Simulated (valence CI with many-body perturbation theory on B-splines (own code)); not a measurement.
Bk91+: key properties

Computed by configuration interaction combined with many-body perturbation theory (CI+MBPT): four valence electrons over a frozen Dirac-Fock core [He], radial functions for each j: 9 s, 9 p, 8 d, 6 f, 3 g, 1 h, with the one-electron correlation potential Σ1, the two-electron term Σ2, the three-electron term Σ3, Breit, model QED; selected CI, second order for the rest, scaled by the run's own slope (own B-spline code, finite nucleus).

The last digits are not significant, and no measured levels were compared; by estimate large intervals hold to a few tenths of a per cent, small ones and those within an open d or f shell to about a per cent.

Levels are named by their leading jj configuration (3d3/2^4 stands for four electrons in 3d with j = 3/2), which in mixed levels can hold well under half, so a name can repeat and another be missing.

Rates and lifetimes use the calculated energies. Strong lines usually hold to 10 to 20 %, long lifetimes can be off by a factor of two.

Question: What is the ground level?

Answer: (2s^2 2p1/2^2) J=0, composition 67 % 2s2 2p2 3P + 33 % 2s2 2p2 1S.

Question: What is the ionisation energy?

Answer: 35517 eV; NIST lists 35500 ± 300 eV (theoretical).

Question: Name the longest-lived excited levels whose lifetime is computed, and their main decay.

Answer: (2s^2 2p1/2 2p3/2) J=2 at 5216 eV lives 70.6 ps, mostly by E2 to (2s^2 2p1/2^2) J=0; (2s 2p1/2^2 2p3/2) J=2 at 5685 eV lives 14.3 ps, mostly by E1 to (2s^2 2p1/2 2p3/2) J=1.

Question: Where does the other parity begin?

Answer: At (2s 2p1/2^2 2p3/2) J=2, 5685 eV.

Question: How well does LS coupling describe the low levels?

Answer: Among the lowest 20 levels the leading LS term, summed over configurations, holds 69 % on average. For single configurations the figures are 69 % in LS and 100 % in jj coupling. Terms mix most in the J = 1 level at 5815 eV, where the leading one holds 32 %.

Question: What are the static dipole polarisabilities of the lowest levels?

Answer: (2s^2 2p1/2^2) J=0 1.31e-05 bohr³, of which the core gives 5.41e-08.

Question: Among levels below 23022 eV, which E1 lines absorb most strongly from the ground level?

Answer: to (2s^2 2p1/2 3d3/2) J=1 at 0.05594 nm, f = 0.930; to (2s 2p1/2^2 2p3/2) J=1 at 0.2132 nm, f = 0.450; to (2s 2p1/2^2 3p1/2) J=1 at 0.05920 nm, f = 0.285.

The calculation behind this took 18 s of wall time on one thread of Arm Neoverse V1. The host was shared with other jobs, which can slow a run.
